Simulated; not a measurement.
Results of a calculation; reference values are marked as such.
Ionisation of Sg2+, [Rn] 5f14 6d3 7s1, to Sg3+, [Rn] 5f14 6d3, under several functionals. Scalar-relativistic Kohn-Sham, spin-polarised, spherical densities, point nucleus; open shells are filled with parallel spins first (spin-orbit coupling, left out, can overturn this in heavy ions); a radial shooting solver on a logarithmic mesh with Libxc functionals. The NIST Atomic Spectra Database gives 25.8 eV (semi-empirical). Rank these functionals by the error of their Delta-SCF ionisation energy: XLYP; exchange-only LDA; B86b exchange with PBE correlation; BP86.

Answer. From best to worst: exchange-only LDA 26.246 eV (+0.446); XLYP 26.584 eV (+0.784); B86b exchange with PBE correlation 26.756 eV (+0.956); BP86 26.864 eV (+1.064). Open shells are spherical and high-spin; term and fine-structure splittings are not resolved. Spin-orbit splitting is averaged out at the scalar-relativistic level.

Run times: 8 timed runs behind this needed 0.4 to 0.44 s of wall time each (median 0.42 s), on one thread (processor not recorded).
